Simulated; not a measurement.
The input (input.yaml):

```yaml
crystal:
  periodic: [false, false, false]
  atoms:
    - { symbol: Si, position_ang: [-0.6449, -0.0183, -0.9318] }
    - { symbol: Cl, position_ang: [0.1715, -2.3422, -0.5489] }
    - { symbol: H, position_ang: [0.1036, -0.2232, -2.1649] }
    - { symbol: H, position_ang: [-1.6142, -0.4507, 0.0667] }
    - { symbol: "N", position_ang: [-1.4739, 1.4106, -1.4158] }
    - { symbol: H, position_ang: [1.0925, -0.308, 1.3193] }
    - { symbol: "N", position_ang: [0.8849, 0.6284, 0.3863] }
    - { symbol: H, position_ang: [0.8905, -2.0525, 1.0216] }
    - { symbol: O, position_ang: [1.1841, -1.3583, 2.0433] }
    - { symbol: H, position_ang: [-1.1855, 2.0079, -2.1701] }
    - { symbol: H, position_ang: [-2.1766, 1.855, -0.8518] }
    - { symbol: H, position_ang: [1.7519, 0.7345, -0.118] }
    - { symbol: H, position_ang: [0.6398, 1.5135, 0.8041] }
    - { symbol: H, position_ang: [0.3763, -1.3967, 2.5599] }
basis:
  gaussian: { orbitals: def2-mTZVP }
hamiltonian:
  xc: pbe0
  dispersion: d4
relax:
  f_tol: 0.15
  max_steps: 25
  restrain:
    - { distance: [0, 6], at: 3.12, k: 30.0 }
    - { distance: [5, 8], at: 2.27, k: 30.0 }
    - { distance: [7, 1], at: 2.63, k: 30.0 }
    - { distance: [0, 1], at: 2.13, k: 30.0 }
    - { distance: [5, 6], at: 1.02, k: 30.0 }
    - { distance: [7, 8], at: 0.97, k: 30.0 }
```

Launched with:

```bash
$ dft run input.yaml --threads 4 --pin off --max-ram 5120MiB --backend cpu --events-out ev --progress --plain --runs-dir out
```

Hardware: 4 threads of Arm Neoverse N1, with other jobs on the host.

Q: Roughly how long does this run take, and how much memory?

A: 83 s, with a peak of 0.33 GiB, for 21 ionic steps.
